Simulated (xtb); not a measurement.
ClMoO2 (SMILES [O]=[Mo+](=[O])[Cl]), charge +1, singlet, at a GFN2-xTB geometry (such geometries of metal compounds can be far from the true shape) (the multiplicity is a formal guess).

xtb was given this input:
```
$ xtb mol.xyz --gfn 2 --chrg 1 --etemp 5000 --json

# file mol.xyz
4

Mo     0.25973957     0.03179508     0.34594877
O      1.47976224    -0.73123762    -0.44550590
O     -0.66819048    -1.02486898     1.19417139
Cl    -1.02362565     0.74785055    -1.20701014
```

### Question
What HOMO-LUMO gap does GFN2-xTB in xtb give?

### Answer
1.34 eV

### Question
Give the partial charges in atom order at the level GFN2-xTB.

### Answer
Mo1 1.14, O2 -0.23, O3 -0.23, Cl4 0.33

### Question
What total energy (a free energy at this electronic temperature) does GFN2-xTB give?

### Answer
-14.245505 Ha
